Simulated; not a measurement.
Polarisability of the plutonium ion Pu3+, [Rn] 5f5, at imaginary frequency. All-electron calculation, scalar-relativistic Kohn-Sham, LDA (Slater exchange, VWN5 correlation), spin-polarised, spherical densities, finite nucleus; open shells are filled with parallel spins first (spin-orbit coupling, left out, can overturn this in heavy ions); Fermi nuclear charge, rms radius 5.8948 fm. Program: a radial shooting solver on a logarithmic mesh with Libxc functionals. Response by self-consistent Sternheimer equations with the Hartree and adiabatic LDA kernel, the relativistic mass of each level held fixed and spin-orbit coupling left out.

w (hartree),alpha1(iw) (bohr^3)
0.00266,9.705
0.0143,9.697
0.0360,9.654
0.0697,9.524
0.118,9.239
0.186,8.759
0.280,8.112
0.413,7.337
0.605,6.389
0.892,5.189
1.35,3.769
2.12,2.358
3.59,1.220
6.94,0.4713
17.5,0.1080

Static values: alpha1 = 9.705 bohr^3 (1.438 angstrom^3; uncoupled 20.67).

The run behind this took 1.5 s of wall time on one thread (processor not recorded).
